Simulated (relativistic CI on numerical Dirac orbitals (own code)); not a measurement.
Energy levels of Og XXVII

These numbers are calculated, not measured: Dirac-Coulomb-Breit CI, separate exchange-only KLI orbitals for each configuration, QED by a radiative potential, unscaled Slater integrals (own radial code, finite nucleus).

CI space (outside the closed core [Xe] 4f14 5d10 6p6): 5f6 6s2, 5f8, 5f7 6s, 5f7 7s, 5f4 6s2 7s2, 5f6 7s2. Levels of other configurations are missing.

The lowest level is 5f6 6s2 3P_0, with 44 % of that term; Hund's rules for 5f6 6s2 give 7F with J = 0, of which the calculation keeps J, while another term leads.

| No. | Configuration | Term | J | E (cm⁻¹) | % | Next component (%) | Lifetime (s) |
| --- | --- | --- | --- | --- | --- | --- | --- |
| 1 | 5f6 6s2 | 3P | 0 | 0.0 | 44 | 39 5D |  |
| 2 | 5f6 6s2 | 5D | 1 | 72672.3 | 54 | 27 7F | 6.74e-05 |
| 3 | 5f6 6s2 | 7F | 2 | 105210.3 | 26 | 25 5D | 8.65e-04 |
| 4 | 5f6 6s2 | 3H | 6 | 109322.1 | 20 | 19 3K |  |
| 5 | 5f6 6s2 | 7F | 3 | 118647.8 | 18 | 16 3F | 1.41e-02 |
| 6 | 5f6 6s2 | 5G | 4 | 128548.8 | 16 | 13 3G | 4.10e-02 |
| 7 | 5f6 6s2 | 3H | 5 | 130850.9 | 16 | 15 5G | 1.03e-02 |
| 8 | 5f6 6s2 | 7F | 0 | 158239.6 | 57 | 22 3P | 2.40e-05 |
| 9 | 5f6 6s2 | 7F | 2 | 166065.9 | 26 | 24 5D | 3.57e-05 |
| 10 | 5f6 6s2 | 5G | 6 | 178483.9 | 27 | 23 5L | 7.30e-05 |
| 11 | 5f6 6s2 | 7F | 3 | 179692.4 | 38 | 20 3G | 6.94e-05 |
| 12 | 5f6 6s2 | 7F | 1 | 187413.8 | 30 | 21 3P | 5.14e-05 |
| 13 | 5f6 6s2 | 7F | 4 | 189684.8 | 34 | 22 3H | 9.01e-05 |
| 14 | 5f6 6s2 | 5L | 7 | 192483.2 | 29 | 28 3K | 9.19e-05 |
| 15 | 5f6 6s2 | 7F | 5 | 193183.0 | 27 | 21 3I | 9.05e-05 |
| 16 | 5f6 6s2 | 3H | 5 | 201497.2 | 19 | 19 3I | 8.03e-05 |
| 17 | 5f6 6s2 | 5D | 2 | 201950.8 | 27 | 20 3F | 1.13e-04 |
| 18 | 5f6 6s2 | 3M | 10 | 204725.0 | 33 | 22 1N |  |
| 19 | 5f6 6s2 | 3K | 8 | 207428.4 | 24 | 23 1L | 2.04e-02 |
| 20 | 5f6 6s2 | 3F | 3 | 208420.9 | 21 | 16 5H | 2.13e-04 |
| 21 | 5f6 6s2 | 5H | 4 | 209989.8 | 22 | 14 3F | 2.58e-04 |
| 22 | 5f6 6s2 | 5G | 2 | 211081.5 | 28 | 18 3P | 4.70e-05 |
| 23 | 5f6 6s2 | 3H | 6 | 216474.3 | 18 | 15 1I | 6.74e-04 |
| 24 | 5f6 6s2 | 3M | 9 | 217150.1 | 28 | 20 3L | 3.57e-02 |
| 25 | 5f6 6s2 | 3G | 4 | 217807.7 | 23 | 16 5G | 2.36e-04 |
| 26 | 5f6 6s2 | 5G | 3 | 219566.3 | 20 | 18 5H | 5.35e-05 |
| 27 | 5f6 6s2 | 3H | 5 | 220083.7 | 26 | 19 5H | 1.32e-04 |
| 28 | 5f6 6s2 | 3I | 6 | 222926.9 | 25 | 20 3H | 1.21e-04 |
| 29 | 5f6 6s2 | 3K | 7 | 225994.8 | 27 | 19 3L | 1.60e-03 |
| 30 | 5f6 6s2 | 3I | 6 | 226557.6 | 20 | 18 5I | 3.99e-04 |
| 31 | 5f6 6s2 | 3L | 8 | 228570.6 | 29 | 21 3M | 4.98e-03 |
| 32 | 5f6 6s2 | 3H | 4 | 231163.3 | 26 | 20 3G | 7.30e-05 |
| 33 | 5f6 6s2 | 5D | 0 | 239627.0 | 59 | 26 3P | 1.19e-04 |
| 34 | 5f6 6s2 | 3I | 7 | 239954.7 | 22 | 17 5H | 1.40e-03 |
| 35 | 5f6 6s2 | 3H | 5 | 240600.4 | 25 | 18 3I | 2.71e-04 |
| 36 | 5f6 6s2 | 5G | 2 | 241023.4 | 30 | 21 3F | 3.04e-04 |
| 37 | 5f6 6s2 | 3F | 3 | 243293.5 | 21 | 16 3G | 2.82e-04 |
| 38 | 5f6 6s2 | 3F | 4 | 250902.1 | 29 | 15 3G | 1.82e-04 |
| 39 | 5f6 6s2 | 3K | 8 | 251825.7 | 38 | 25 5I | 1.44e-03 |
| 40 | 5f6 6s2 | 3F | 4 | 254903.5 | 33 | 15 5D | 1.09e-04 |
| 41 | 5f6 6s2 | 3G | 5 | 257344.5 | 28 | 16 5F | 2.53e-04 |
| 42 | 5f6 6s2 | 3I | 6 | 260024.2 | 23 | 17 3H | 7.56e-05 |
| 43 | 5f6 6s2 | 3D | 1 | 260837.4 | 31 | 23 7F | 2.93e-05 |
| 44 | 5f6 6s2 | 3F | 3 | 263819.3 | 24 | 16 7F | 2.52e-05 |
| 45 | 5f6 6s2 | 3P | 1 | 266792.4 | 37 | 21 5D | 3.76e-05 |

Energies count from the lowest computed level; lifetimes are radiative, by E1, M1, E2, M2 decay to levels of this space only; some are left blank where a channel outside the calculation adds to the decay or the decay crosses a small, uncertain gap.

The mean weight of the leading LS term, summed over parents, in these 45 levels is 28 %, and that of the leading jj configuration (from the same eigenvectors) 86 %, so jj coupling describes them better and the LS labels are nominal.

At this charge transitions that keep the count of f electrons are usually good to a few per cent. Terms inside the open d or f shell come out 10 to 20 % too wide with unscaled integrals. Levels that differ in their count of f electrons can be misplaced by several ten thousand cm⁻¹, since the correlation energy of f electrons is missing or only estimated; rates across such gaps can be off by orders of magnitude.

LS names give the leading component of a level, which can be under half, so a name can repeat, a term be missing and a line seem to break the LS rules.

The calculation behind this took 1.1 s of wall time on one thread (processor not recorded).
